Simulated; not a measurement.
Nudged elastic band run: CH2FOSi, charge -1

Input:

```yaml
crystal:
  periodic: [false, false, false]
  atoms:
    - { symbol: C, position_ang: [-1.001428, 0.852654, -1.008675] }
    - { symbol: Si, position_ang: [-0.173152, -0.362559, -0.173278] }
    - { symbol: O, position_ang: [1.029227, -0.639087, 1.035833] }
    - { symbol: F, position_ang: [-0.469684, -1.969352, -0.469013] }
    - { symbol: H, position_ang: [-0.703641, 1.882426, -0.710999] }
    - { symbol: H, position_ang: [1.318668, 0.235907, 1.326132] }
total_charge: -1
basis:
  gaussian: { orbitals: def2-SVP }
hamiltonian:
  xc: b3lyp
  dispersion: d4
neb:
  order_check: false
  images: 7
  f_tol: 0.03
  max_iterations: 60
  initial_path: idpp
  final_atoms:
    - { symbol: C, position_ang: [-1.11568227, 0.86516735, -1.12319843] }
    - { symbol: Si, position_ang: [-0.12903542, -0.08342338, -0.12984729] }
    - { symbol: O, position_ang: [1.0874006, -0.0341682, 1.09323574] }
    - { symbol: F, position_ang: [-0.20845228, -1.76034151, -0.20639082] }
    - { symbol: H, position_ang: [-0.95675474, 1.95476167, -0.96603578] }
    - { symbol: H, position_ang: [1.32251411, -0.94200693, 1.33223658] }
```

Command:

```bash
$ dft run input.yaml --threads 1 --pin off --max-ram 2048MiB --backend cpu --events-out ev --progress --plain --runs-dir out
```

Output, in part (warnings, iteration lines, the closing report on the highest movable image, with atoms numbered from 0):

```
NEB end point (image 0): max|allowed force component| = 6.343e-3 eV/Å (the criterion of neb.relax_end_points is 1.000e-2)
NEB end point (image 8): max|allowed force component| = 4.956e-3 eV/Å (the criterion of neb.relax_end_points is 1.000e-2)
NEB iter   1: max|band force component| = 1.102e0 eV/Å  barrier→ = 0.2122 eV  barrier← = 0.1578 eV  Δτ_max = 0.1089 Å  (251 SCF iters)
NEB iter   2: max|band force component| = 4.901e-1 eV/Å  barrier→ = 0.1450 eV  barrier← = 0.0906 eV  CI = image 4  Δτ_max = 0.1180 Å  (207 SCF iters)
NEB iter   3: max|band force component| = 1.817e-1 eV/Å  barrier→ = 0.1366 eV  barrier← = 0.0822 eV  CI = image 4  Δτ_max = 0.0696 Å  (195 SCF iters)
NEB iter   4: max|band force component| = 1.376e-1 eV/Å  barrier→ = 0.1250 eV  barrier← = 0.0706 eV  CI = image 4  Δτ_max = 0.0391 Å  (200 SCF iters)
NEB iter   5: max|band force component| = 7.589e-2 eV/Å  barrier→ = 0.1238 eV  barrier← = 0.0694 eV  CI = image 4  Δτ_max = 0.0249 Å  (185 SCF iters)
NEB iter   6: max|band force component| = 5.754e-2 eV/Å  barrier→ = 0.1233 eV  barrier← = 0.0689 eV  CI = image 4  Δτ_max = 0.0075 Å  (191 SCF iters)
NEB iter   7: max|band force component| = 2.941e-2 eV/Å  barrier→ = 0.1232 eV  barrier← = 0.0688 eV  CI = image 4  Δτ_max = 0.0000 Å  (389 SCF iters)
Total energy: -13704.40710538 eV, -503.6276719420 hartree
Atom 0 at    -1.149170     0.844241    -0.992266 Å, force    -0.010802    -0.001456    -0.008995 eV/Å
Atom 1 at    -0.145114    -0.275355    -0.199503 Å, force    -0.016441    -0.006022     0.006966 eV/Å
Atom 2 at     1.364864    -0.370807     0.639759 Å, force     0.024309     0.004070    -0.002901 eV/Å
Atom 3 at    -0.642820    -1.858046    -0.003793 Å, force     0.001673     0.000888    -0.000580 eV/Å
Atom 4 at    -0.653329     1.842967    -1.021283 Å, force     0.010750     0.003078     0.004734 eV/Å
Atom 5 at     1.225560    -0.183011     1.577085 Å, force    -0.009490    -0.000558     0.000777 eV/Å
Dipole moment:     0.669213    -0.400275     0.780853 e Å
```

The run converged. A vibrational analysis at the climbing image gives one clearly imaginary mode, 253i cm⁻¹: a first-order saddle point. Limits of this set-up: an anion without diffuse functions, the dipole of an ion depends on the origin.

Final band (atoms are numbered from 1 in the order of the input):

```tsv
image	path coordinate (Å)	energy (eV)	dihedral F4–Si2–O3–H6 (°)
0	0.00	0.000	-180
1	0.24	0.021	-158
2	0.49	0.070	-134
3	0.73	0.110	-111
4	0.97	0.123	-89
5	1.25	0.110	-64
6	1.53	0.083	-41
7	1.81	0.062	-19
8	2.09	0.054	0
```

Time of the run: 73 s on 1 thread of Intel(R) Xeon(R) Platinum 8488C (Sapphire Rapids), on a shared host, peak memory 0.15 GiB.
